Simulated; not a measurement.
Input (B3LYP-D3(BJ)/def2-TZVP):

Input:
```yaml
crystal:
  periodic: [false, false, false]
  atoms:
    - {symbol: Ge, position_ang: [0.02257596, -0.00070959, 0.79622293]}
    - {symbol: F, position_ang: [0.64189797, 1.16695992, -0.42347838]}
    - {symbol: F, position_ang: [-0.66026157, -1.13246087, -0.42361711]}
basis:
  gaussian:
    orbitals: def2-TZVP
hamiltonian:
  xc: b3lyp
  dispersion: d3bj
relax: {f_tol: 0.002, max_steps: 150}
```

Output:

```
WARN dft: RAYON_NUM_THREADS=1 ignored (pool sized by the plan → 1); use --threads N
Functional definition: B3LYP
integrals: 0.03 GiB planned
701 factors; their error is unknown
mean field: 0.31 GiB planned
mean field evaluation 1: about -61952.7083 eV, gradient 5.8e1 eV
mean field evaluation 2: about -61923.8549 eV, gradient 1.5e2 eV
mean field evaluation 4: about -61957.6254 eV, gradient 2.5e0 eV
mean field evaluation 8: about -61957.8634 eV, gradient 3.7e-2 eV
mean field -61957.86337429 eV, -2276.9094824569 hartree, gradient 5.2e-5 eV, S^2 0.000000; 0 other end points of the search recorded, 0 dependent functions left out
the calculation of the forces begins
reference -61957.86352848 eV, -2276.9094881232 hartree; 25, 25 occupied and 85, 85 virtual orbitals, 701 factors
relax step   1: F+E_penalty+E_count = -61957.91764360 eV  Δ(F+E_penalty+E_count) = +0.000e0 eV  max|allowed force component| = 1.494e0 eV/Å  Δτ_max = 0.0000 Å  (26 SCF iters, accepted)
these checks for a lower state are left out or cut short: starts, cluster_reference, orbital_swaps, neighbouring_geometries, increment
integrals: 0.03 GiB planned
701 factors; their error is unknown
mean field: 0.31 GiB planned
mean field evaluation 16: about -61957.6524 eV, gradient 2.9e0 eV
mean field -61957.89954202 eV, -2276.9108115965 hartree, gradient 1.1e-5 eV, S^2 0.000000; 0 other end points of the search recorded, 0 dependent functions left out
the calculation of the forces begins
reference -61957.89969529 eV, -2276.9108172291 hartree; 25, 25 occupied and 85, 85 virtual orbitals, 701 factors
relax step   2: F+E_penalty+E_count = -61957.95368364 eV  Δ(F+E_penalty+E_count) = -3.604e-2 eV  max|allowed force component| = 5.676e-1 eV/Å  Δτ_max = 0.0372 Å  (29 SCF iters, accepted)
these checks for a lower state are left out or cut short: starts, cluster_reference, orbital_swaps, neighbouring_geometries, increment
integrals: 0.03 GiB planned
701 factors; their error is unknown
mean field: 0.31 GiB planned
mean field -61957.90925324 eV, -2276.9111684774 hartree, gradient 1.1e-5 eV, S^2 0.000000; 0 other end points of the search recorded, 0 dependent functions left out
the calculation of the forces begins
reference -61957.90940635 eV, -2276.9111741040 hartree; 25, 25 occupied and 85, 85 virtual orbitals, 701 factors
relax step   3: F+E_penalty+E_count = -61957.96353001 eV  Δ(F+E_penalty+E_count) = -9.846e-3 eV  max|allowed force component| = 1.770e-2 eV/Å  Δτ_max = 0.0186 Å  (30 SCF iters, accepted)
these checks for a lower state are left out or cut short: starts, cluster_reference, orbital_swaps, neighbouring_geometries, increment
integrals: 0.03 GiB planned
701 factors; their error is unknown
mean field: 0.31 GiB planned
mean field evaluation 32: about -61957.6782 eV, gradient 3.1e-1 eV
mean field -61957.90933986 eV, -2276.9111716605 hartree, gradient 2.6e-5 eV, S^2 0.000000; 0 other end points of the search recorded, 0 dependent functions left out
the calculation of the forces begins
reference -61957.90949302 eV, -2276.9111772892 hartree; 25, 25 occupied and 85, 85 virtual orbitals, 701 factors
relax step   4: F+E_penalty+E_count = -61957.96364310 eV  Δ(F+E_penalty+E_count) = -1.131e-4 eV  max|allowed force component| = 1.496e-3 eV/Å  Δτ_max = 0.0044 Å  (29 SCF iters, accepted)
integrals: 0.03 GiB planned
701 factors; their error is unknown
mean field: 0.31 GiB planned
mean field -61957.90933986 eV, -2276.9111716604 hartree, gradient 2.6e-5 eV, S^2 0.000000; 1 other end points of the search recorded, 0 dependent functions left out
the calculation of the forces begins
reference -61957.90949302 eV, -2276.9111772892 hartree; 25, 25 occupied and 85, 85 virtual orbitals, 701 factors
Total energy: -61957.96379626 eV, -2276.9131728965 hartree
Atom 0 at     0.021516    -0.000160     0.756325 Å, force    -0.000038     0.000023    -0.001496 eV/Å
Atom 1 at     0.642290     1.166443    -0.403549 Å, force     0.000473     0.000790     0.000749 eV/Å
Atom 2 at    -0.659594    -1.132493    -0.403649 Å, force    -0.000434    -0.000813     0.000748 eV/Å
Dipole moment:     0.014305    -0.008125     0.550006 e Å
```
